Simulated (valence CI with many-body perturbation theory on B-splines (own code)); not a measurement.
The numbers below are computed, except where a source is named.
**Hyperfine factors and g values of Lv42+**

Level of theory: configuration interaction combined with many-body perturbation theory (CI+MBPT): six valence electrons over a frozen Dirac-Fock core [Xe] 4f14, radial functions for each j: 7 s, 7 p, 8 d, 6 f, 4 g, 1 h, with the one-electron correlation potential Σ1, the two-electron term Σ2, the three-electron term Σ3, Breit, model QED; selected CI, second order for the rest, scaled by the run's own slope (own B-spline code, finite nucleus).

No measured spectrum was set against this ion. As an estimate, large intervals hold to a few tenths of a per cent, small ones and those within an open d or f shell to about a per cent. Among the levels kept, up to 540 cm⁻¹ of a level comes from second order outside the variational space, and about a tenth of that is noise between levels of different J, which matters for small intervals. The list stops below the first excitations out of the core. Only levels of the ground parity were solved; by the run's estimate the other parity begins above the list, which can be wrong where configurations are misplaced. The start configuration was taken from a lighter ion of the sequence.

A/g_I is the dipole constant over the nuclear g factor μ/I (μ in nuclear magnetons, uniformly magnetised nucleus), B/Q the quadrupole constant per barn. Both hold the static response of the core; the bare values leave it out. Large factors of s and p1/2 electrons are usually good to 5 to 10 %; those of open d and f shells near neutrality can be off by tens of per cent, and small factors of p3/2, d and f electrons come from cancelling terms and can be off by a factor of two or in sign, in half-filled shells by more. B is blank for J = 1/2, where it vanishes, and for nearly pure S terms. Energies count from the lowest level. Levels with J = 0 are left out.

Levels are named by their leading jj configuration (3d3/2^4 stands for four electrons in 3d with j = 3/2), which in mixed levels can hold well under half, so a name can repeat and another be missing. Letters in brackets count levels of one name in rising energy.

| Level | E (cm⁻¹) | g | A/g_I (MHz) | A/g_I bare | B/Q (MHz/b) | B/Q bare |
| --- | --- | --- | --- | --- | --- | --- |
| (5d3/2^4 5d5/2^2) J=4 | 0 | 1.218 | 10400 | 15400 | 30800 | 27400 |
| (5d3/2^4 5d5/2^2) J=2 | 20452 | 1.231 | 9960 | 15300 | -20400 | -18000 |
| (5d3/2^3 5d5/2^3) J=3 [a] | 369220 | 1.318 | 2860 | 8580 | -4420 | -4630 |
| (5d3/2^3 5d5/2^3) J=4 [a] | 371670 | 1.193 | 11600 | 15800 | 34200 | 32000 |
| (5d3/2^3 5d5/2^3) J=1 [a] | 382320 | 1.214 | 11800 | 17400 | -9670 | -8040 |
| (5d3/2^3 5d5/2^3) J=5 | 395680 | 1.133 | 16200 | 20100 | 20500 | 19300 |
| (5d3/2^3 5d5/2^3) J=6 | 398530 | 1.101 | 19100 | 23000 | -40400 | -37800 |
| (5d3/2^3 5d5/2^3) J=2 [a] | 412860 | 1.011 | 25200 | 27900 | -21400 | -18700 |
| (5d3/2^3 5d5/2^3) J=3 [b] | 417750 | 1.071 | 21200 | 24800 | -1580 | -2620 |
| (5d3/2^3 5d5/2^3) J=1 [b] | 452360 | 1.291 | 2530 | 6650 | 23200 | 20700 |
| (5d3/2^3 5d5/2^3) J=4 [b] | 457340 | 1.056 | 22400 | 25900 | -36300 | -33900 |
| (5d3/2^3 5d5/2^3) J=2 [b] | 458430 | 1.124 | 17000 | 20900 | 48800 | 44300 |
| (5d3/2^3 5d5/2^3) J=3 [c] | 458480 | 1.061 | 22100 | 25600 | -38000 | -33900 |
| (5d3/2^2 5d5/2^4) J=2 [a] | 754650 | 1.424 | -6030 | 102 | -12200 | -11100 |
| (5d3/2^2 5d5/2^4) J=4 [a] | 772920 | 1.112 | 17700 | 21300 | 13800 | 13900 |
| (5d3/2^2 5d5/2^4) J=3 [a] | 777250 | 1.205 | 10500 | 14800 | -8850 | -7920 |
| (5d3/2^2 5d5/2^4) J=5 | 786500 | 1.091 | 19800 | 23500 | -23100 | -20500 |
| (5d3/2^2 5d5/2^4) J=6 | 797920 | 1.057 | 22200 | 25600 | -31600 | -28000 |
| (5d3/2^2 5d5/2^4) J=1 | 802110 | 0.982 | 27600 | 30300 | -9250 | -8300 |
| (5d3/2^2 5d5/2^4) J=3 [b] | 802310 | 0.999 | 26400 | 29200 | -1450 | -1240 |
| (5d3/2^2 5d5/2^4) J=4 [b] | 813740 | 1.043 | 23700 | 27100 | -564 | -1310 |
| (5d3/2^2 5d5/2^4) J=2 [b] | 815450 | 1.053 | 22700 | 26100 | -23300 | -21500 |
| (5d3/2^2 5d5/2^4) J=2 [c] | 847620 | 0.919 | 32600 | 34800 | 5170 | 5070 |
| (5d3/2^2 5d5/2^4) J=4 [c] | 860880 | 1.160 | 14100 | 18100 | -40600 | -36800 |
| (5d3/2^2 5d5/2^4) J=2 [d] | 901790 | 1.037 | 23500 | 26600 | 32600 | 29700 |

Cost: the run behind this took 38 min of wall time on one thread of Intel Xeon at 2.3 GHz. The host was shared with other jobs.
